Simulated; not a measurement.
Reactions of `CO[SiH](O)C[SiH](Cl)OC`.

Gas-phase electronic energies from the program, PBE0-D4/def2-TZVP geometries. CCSD(T)/CBS adds triple-zeta CCSD(T) − MP2 to the extrapolated MP2 energy (def2 sets, frozen cores). This one scheme is used for every species, atoms too. DFT in def2-TZVPP. Open shells (•) are unrestricted, without spin–orbit coupling. Spin–orbit coupling would lower the free atoms: a little for C, Cl, O, Si. For Br outer-core shells are correlated without core-valence functions, so the limit isn't a true one: a few kJ/mol of doubt a bond, and 10 to 20 or more in all where bonds break to atoms. Scalar relativity is left out up to krypton. Each species was taken in one conformer, which may not be the lowest.

```json
{"reaction": "`CO[Si@H](O)C[Si@@H](Cl)OC` + HCl → `CO[SiH](Cl)Cl` + `CO[SiH](C)O`", "ωB97X-V (kcal/mol)": "-20.5", "CCSD(T)/CBS(def2) (kcal/mol)": "-20.3"}
{"reaction": "`CO[Si@H](O)C[Si@@H](Cl)OC` + CH₃NH₂ → `CN[SiH](Cl)OC` + `CO[SiH](C)O`", "ωB97X-V (kcal/mol)": "-12.1", "CCSD(T)/CBS(def2) (kcal/mol)": "-12.2"}
{"reaction": "`CO[Si@H](O)C[Si@@H](Cl)OC` + HCl → `CO[SiH](O)Cl` + `CO[SiH](C)Cl`", "ωB97X-V (kcal/mol)": "-23.0", "CCSD(T)/CBS(def2) (kcal/mol)": "-22.8"}
{"reaction": "`CO[Si@H](O)C[Si@@H](Cl)OC` → 3 C• + Cl• + 11 H• + 3 O• + 2 Si•", "ωB97X-V (kcal/mol)": "1855.2", "CCSD(T)/CBS(def2) (kcal/mol)": "1853.7"}
{"reaction": "`CO[Si@H](O)C[Si@@H](Cl)OC` + H₂ → `CO[SiH](C)O` + `CO[SiH2]Cl`", "ωB97X-V (kcal/mol)": "0.3", "CCSD(T)/CBS(def2) (kcal/mol)": "0.9"}
{"reaction": "`CO[Si@H](O)C[Si@@H](Cl)OC` → `CO[SiH](C)Cl` + `CO[Si]O`", "ωB97X-V (kcal/mol)": "37.5", "CCSD(T)/CBS(def2) (kcal/mol)": "36.1"}
{"reaction": "`CO[Si@H](O)C[Si@@H](Cl)OC` + `O[SiH3]` → `CO[SiH](O)O[SiH3]` + `CO[SiH](C)Cl`", "ωB97X-V (kcal/mol)": "-28.2", "CCSD(T)/CBS(def2) (kcal/mol)": "-28.7"}
{"reaction": "`CO[Si@H](O)C[Si@@H](Cl)OC` + HBr → `CO[SiH](O)Br` + `CO[SiH](C)Cl`", "ωB97X-V (kcal/mol)": "-21.3", "CCSD(T)/CBS(def2) (kcal/mol)": "-21.9"}
{"reaction": "`CO[Si@H](O)C[Si@@H](Cl)OC` + NH₃ → `CO[SiH](N)O` + `CO[SiH](C)Cl`", "ωB97X-V (kcal/mol)": "-12.1", "CCSD(T)/CBS(def2) (kcal/mol)": "-12.0"}
{"reaction": "`CO[Si@H](O)C[Si@@H](Cl)OC` + H₂S → `CO[SiH](S)Cl` + `CO[SiH](C)O`", "ωB97X-V (kcal/mol)": "-9.0", "CCSD(T)/CBS(def2) (kcal/mol)": "-9.1"}
```

Largest T1 diagnostic: 0.014, for `CO[Si]O`.

Wall times of runs on species here (2 to 20 atoms): PBE0-D4/def2-TZVPP single point (19 runs), 0.05 to 13 s each on 2 to 4 threads, plus one NVIDIA H100 GPU for 4 of the runs; wB97X-V/def2-TZVPP single point (19 runs), 0.15 to 18 s each on 2 to 4 threads, plus one NVIDIA H100 GPU for 4 of the runs; PBE0-D4/def2-TZVP vibrational analysis (13 runs), 0.15 s to 2.9 min each on 2 to 4 threads, plus one NVIDIA H100 GPU for one of the runs; PBE0-D4/def2-TZVP relaxation (19 runs), 0.15 s to 2.2 min each on 2 to 4 threads, plus one NVIDIA H100 GPU for 7 of the runs. They ran on AMD EPYC 7R13 or Arm Neoverse V1 (where recorded). Some hosts and some GPUs were shared, so the times are rough. The program was a development build.
